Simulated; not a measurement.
Input (B3LYP-D3(BJ)/def2-TZVP):

Input:
```yaml
crystal:
  periodic: [false, false, false]
  atoms:
    - {symbol: Ge, position_ang: [1.29632987, 0.00579765, -0.02918351]}
    - {symbol: Te, position_ang: [-1.25749624, -0.03560302, 0.03015251]}
basis:
  gaussian:
    orbitals: def2-TZVP
hamiltonian:
  xc: b3lyp
  dispersion: d3bj
magnetization: {spin_polarized: true, initial_magnetization: 2}
relax: {f_tol: 0.002, max_steps: 150}
```

End of the output:

```
mean field evaluation 32: about -63813.8905 eV, gradient 5.8e-6 eV
mean field evaluation 64: about -63814.1742 eV, gradient 2.8e-5 eV
mean field evaluation 96: about -63813.8407 eV, gradient 2.4e0 eV
mean field -63814.17423668 eV, -2345.1276483973 hartree, gradient 2.6e-5 eV, S^2 2.005161; 11 other end points of the search recorded, 0 dependent functions left out
the calculation of the forces begins
reference -63814.17441266 eV, -2345.1276548642 hartree; 29, 27 occupied and 69, 71 virtual orbitals, 853 factors
relax step   1: F+E_penalty+E_count = -63814.28357748 eV  Δ(F+E_penalty+E_count) = +0.000e0 eV  max|allowed force component| = 6.356e-1 eV/Å  Δτ_max = 0.0000 Å  (303 SCF iters, accepted)
these checks for a lower state are left out or cut short: starts, cluster_reference, orbital_swaps, neighbouring_geometries, increment
integrals: 0.04 GiB planned
853 factors; integrals over basis functions are off by at most 2.4e-4 eV
mean field: 0.60 GiB planned
mean field -63814.19299425 eV, -2345.1283377250 hartree, gradient 1.1e-5 eV, S^2 2.005131; 0 other end points of the search recorded, 0 dependent functions left out
the calculation of the forces begins
reference -63814.19317150 eV, -2345.1283442390 hartree; 29, 27 occupied and 69, 71 virtual orbitals, 853 factors
relax step   2: F+E_penalty+E_count = -63814.30182506 eV  Δ(F+E_penalty+E_count) = -1.825e-2 eV  max|allowed force component| = 1.972e-1 eV/Å  Δτ_max = 0.0465 Å  (40 SCF iters, accepted)
these checks for a lower state are left out or cut short: starts, cluster_reference, orbital_swaps, neighbouring_geometries, increment
integrals: 0.04 GiB planned
853 factors; integrals over basis functions are off by at most 2.4e-4 eV
mean field: 0.60 GiB planned
mean field -63814.19530865 eV, -2345.1284227778 hartree, gradient 2.7e-5 eV, S^2 2.005138; 0 other end points of the search recorded, 0 dependent functions left out
the calculation of the forces begins
reference -63814.19548553 eV, -2345.1284292780 hartree; 29, 27 occupied and 69, 71 virtual orbitals, 853 factors
relax step   3: F+E_penalty+E_count = -63814.30429915 eV  Δ(F+E_penalty+E_count) = -2.474e-3 eV  max|allowed force component| = 2.159e-2 eV/Å  Δτ_max = 0.0138 Å  (42 SCF iters, accepted)
these checks for a lower state are left out or cut short: starts, cluster_reference, orbital_swaps, neighbouring_geometries, increment
integrals: 0.04 GiB planned
853 factors; integrals over basis functions are off by at most 2.4e-4 eV
mean field: 0.60 GiB planned
mean field evaluation 128: about -63814.1954 eV, gradient 1.9e-5 eV
mean field -63814.19535129 eV, -2345.1284243446 hartree, gradient 1.9e-5 eV, S^2 2.005138; 0 other end points of the search recorded, 0 dependent functions left out
the calculation of the forces begins
reference -63814.19552820 eV, -2345.1284308460 hartree; 29, 27 occupied and 69, 71 virtual orbitals, 853 factors
relax step   4: F+E_penalty+E_count = -63814.30432724 eV  Δ(F+E_penalty+E_count) = -2.809e-5 eV  max|allowed force component| = 3.329e-4 eV/Å  Δτ_max = 0.0013 Å  (33 SCF iters, accepted)
integrals: 0.04 GiB planned
853 factors; integrals over basis functions are off by at most 2.4e-4 eV
mean field: 0.60 GiB planned
mean field evaluation 160: about -63813.3847 eV, gradient 7.3e0 eV
mean field evaluation 192: about -63813.7551 eV, gradient 4.8e0 eV
mean field evaluation 224: about -63813.9180 eV, gradient 2.4e0 eV
mean field -63814.19535129 eV, -2345.1284243446 hartree, gradient 1.9e-5 eV, S^2 2.005138; 11 other end points of the search recorded, 0 dependent functions left out
the calculation of the forces begins
reference -63814.19552820 eV, -2345.1284308460 hartree; 29, 27 occupied and 69, 71 virtual orbitals, 853 factors
Total energy: -63814.30450415 eV, -2345.1324356384 hartree
Atom 0 at     1.330309     0.006348    -0.029973 Å, force     0.000333     0.000005    -0.000008 eV/Å
Atom 1 at    -1.291475    -0.036154     0.030942 Å, force    -0.000333    -0.000005     0.000008 eV/Å
Dipole moment:     0.091349     0.001481    -0.002122 e Å
```

This is an excited triplet: at this geometry the singlet lies 1.66 eV lower at CCSD(T)/CBS(def2-TZVPPD,def2-QZVPPD).
